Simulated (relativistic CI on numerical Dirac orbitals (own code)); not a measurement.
## Db XLIII: q coefficients and field-shift factors

Calculated at this level of theory: Dirac-Coulomb-Breit CI, orbitals from a KLI potential per configuration, derivatives by finite differences, unscaled Slater integrals, QED left out (own radial code, finite nucleus).

Configurations in the expansion (outside the closed core [Kr] 4d10 4f14): 5s²5p, 5s5p², 5s²5d, 5p³, 5s²5f, 5s5p5d, 5s5p5f, 5p5d². Levels of other configurations are missing.

With x = (α/α₀)² − 1 an excitation energy changes as ω = ω₀ + qx; K = 2q/ω₀ is the relative enhancement. Terms are leading LS components, so labels can repeat. The field-shift factor is F = δν/δ⟨r²⟩ for the transition from the lowest level.

Lowest level 5s²5p ²P°1/2.

```
        Level  ω₀ (cm⁻¹)   q (cm⁻¹)      K  F (GHz/fm²)
  5s5p² ⁴P1/2     794930     232100  0.584       -12900
 5s²5p ²P°3/2    1418753  2.274e+06   3.21        -2830
  5s5p² ⁴P3/2    2114595  2.491e+06   2.36       -15600
  5s5p² ²D5/2    2177191  2.497e+06   2.29       -15500
  5s5p² ²D3/2    2257943  2.476e+06   2.19       -15200
  5s5p² ²P1/2    2267810  2.467e+06   2.18       -15500
  5s²5d ²D3/2    2667533  2.339e+06   1.75        -2940
  5s²5d ²D5/2    2912403  2.624e+06    1.8        -2790
   5p³ ²P°3/2    3039857  2.722e+06   1.79       -27900
5s5p5d ⁴F°3/2    3306509  2.572e+06   1.56       -15600
5s5p5d ⁴F°5/2    3364395  2.586e+06   1.54       -15500
5s5p5d ⁴D°1/2    3446690  2.566e+06   1.49       -15500
5s5p5d ⁴D°3/2    3455572  2.567e+06   1.49       -15600
```

At this charge energies of transitions that change n are usually good to better than 1 %, and those within a shell (Δn = 0) to a few per cent.
